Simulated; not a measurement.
Species: Al II. Configuration: [Ne] 3s2.

All-electron calculation, non-relativistic Kohn-Sham, LDA (Slater exchange, Perdew-Zunger correlation), spin-unpolarised, spherical densities, point nucleus. Program: a radial shooting solver on a logarithmic mesh with Libxc functionals.

Energy parts (hartree):
| part | energy |
|---|---|
| total | -241.09378 |
| kinetic | 240.46631 |
| electron-nucleus | -573.20144 |
| Hartree | 108.88942 |
| exchange-correlation | -17.24806 |

Orbitals (lengths in bohr, moments of r in powers of bohr; r(max) is where P^2 peaks):
orbital  occ.  eigenvalue (hartree)   r(max)    <r^2>
1s          2             -55.46936  0.07897  0.01969
2s          2              -4.24164   0.4995   0.4771
2p          6              -2.87128   0.4278   0.4649
3s          2              -0.54745    2.002    6.494

The highest occupied level is 3s at -14.897 eV. The density falls to 0.001 e/bohr^3 at r = 3.89 bohr. For comparison, the ionisation energy in NIST's Atomic Spectra Database is 18.829 eV (measured). In exact Kohn-Sham theory the highest level is minus the ionisation energy, but local and semilocal functionals leave it too shallow, through self-interaction and a potential that decays too fast; potentials with the right tail come closer.

Cost: the run behind this took 0.06 s on one thread (processor not recorded).
